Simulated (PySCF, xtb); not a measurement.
In(H)2(Me)(SH2) (CH7InS), SMILES S.[CH3][InH2] (of its parts, which are bonded in the computed structure), neutral, multiplicity 1.

Harmonic wavenumbers (cm⁻¹) from xtb with GFN2-xTB at its own minimum, in rising order: 37, 94, 94, 163, 233, 297, 322, 382, 456, 476, 636, 654, 668, 1126, 1257, 1450, 1469, 1521, 1600, 2408, 2409, 2939, 2941, 2986.

Q: What does PySCF with PBE0-D3(BJ)/def2-SVP give at its own minimum? (Estimate from the structure and the level; the computed values follow.)

A: 41, 80, 82, 143, 236, 337, 350, 453, 488, 517, 617, 690, 721, 1182, 1182, 1432, 1435, 1753, 1763, 2716, 2739, 3054, 3160, 3168. Paired by order, the mean absolute difference is 88 cm⁻¹ and the zero-point energies are 38.1 and 40.5 kcal/mol.
